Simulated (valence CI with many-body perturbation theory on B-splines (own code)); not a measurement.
**Fm LXXIX: calculated level list**

Level of theory: valence CI with perturbative core correlation (CI+MBPT): four valence electrons over a frozen Dirac-Fock core [Ar], radial functions for each j: 7 s, 7 p, 8 d, 6 f, 4 g, 1 h, with the one-electron correlation potential Σ1, the two-electron term Σ2, the three-electron term Σ3, Breit, model QED; selected CI, second order for the rest, scaled by the run's own slope (own B-spline code, finite nucleus).

No measured spectrum was set against this ion. As an estimate, large intervals hold to a few tenths of a per cent, small ones and those within an open d or f shell to about a per cent. Excitations out of the core, of the other parity, are not computed and may begin above about 364 eV (a cautious bound); beyond it only levels of the ground parity were kept, without lifetimes. Only levels of the ground parity were solved; by the run's estimate the other parity begins above the list, which can be wrong where configurations are misplaced.

Levels 1 to 19 of 19, with energies above the lowest level, (3d3/2^4) J=0. "Leading %" is the weight of the configuration and term that name the level; weights of strongly mixed levels are sums over their largest components and can fall short. In the jj column 3d3/2^4 stands for four electrons in 3d with j = 3/2. Lifetimes count E1, E2, E3, M1 and M2 decay at the calculated energies, and are blank where another channel may lead or the interval is too uncertain; long ones can be off by a factor of two.

```csv
No.,Configuration,Term,J,E (eV),Leading %,Second component,Lifetime,g,Leading jj
1,3d4,3P,0,0.00,62,21 % 3d4 5D,,,3d3/2^4 (100 %)
2,3d4,5D,1,286.22,51,49 % 3d4 3P,3.67 ns,1.479,3d3/2^3 3d5/2 (100 %)
3,3d4,1G,4,301.01,28,27 % 3d4 3F,,1.032,3d3/2^3 3d5/2 (100 %)
4,3d4,1D,2,309.57,22,21 % 3d4 5D,4.50 μs,1.149,3d3/2^3 3d5/2 (100 %)
5,3d4,3F,3,313.66,32,20 % 3d4 3G,,1.070,3d3/2^3 3d5/2 (100 %)
6,3d4,5D,2,583.50,62,15 % 3d4 3P,,1.342,3d3/2^2 3d5/2^2 (100 %)
7,3d4,5D,0,585.32,68,25 % 3d4 1S,,,3d3/2^2 3d5/2^2 (100 %)
8,3d4,3H,4,587.38,41,30 % 3d4 5D,,1.112,3d3/2^2 3d5/2^2 (100 %)
9,3d4,5D,3,591.63,46,24 % 3d4 3G,,1.185,3d3/2^2 3d5/2^2 (99 %)
10,3d4,3H,5,593.59,65,35 % 3d4 3G,,1.068,3d3/2^2 3d5/2^2 (100 %)
11,3d4,1I,6,596.15,58,42 % 3d4 3H,,1.047,3d3/2^2 3d5/2^2 (100 %)
12,3d4,3D,1,605.99,48,36 % 3d4 3P,,0.997,3d3/2^2 3d5/2^2 (100 %)
13,3d4,3F,3,606.81,44,26 % 3d4 3G,,1.014,3d3/2^2 3d5/2^2 (100 %)
14,3d4,3G,4,607.72,49,43 % 3d4 1G,,1.016,3d3/2^2 3d5/2^2 (100 %)
15,3d4,3F,2,612.01,34,29 % 3d4 3P,,1.048,3d3/2^2 3d5/2^2 (100 %)
16,3d4,3F,2,631.62,57,26 % 3d4 3P,,0.928,3d3/2^2 3d5/2^2 (100 %)
17,3d4,3F,4,638.77,64,31 % 3d4 1G,,1.152,3d3/2^2 3d5/2^2 (100 %)
18,3d4,1D,2,661.01,56,22 % 3d4 3P,,1.065,3d3/2^2 3d5/2^2 (99 %)
19,3d4,1S,0,689.38,63,37 % 3d4 3P,,,3d3/2^2 3d5/2^2 (99 %)
```

The ionisation energy to 3d3 2D_3/2 of the next ion comes out as 10663 eV (NIST: 10660 ± 120 eV (theoretical)). All 19 levels together are meant to be complete up to 363.97 eV.

Timing: the run behind this needed 20 s (wall time) on one thread of Intel Xeon at 2.3 GHz. The host was shared, so the time is rough.
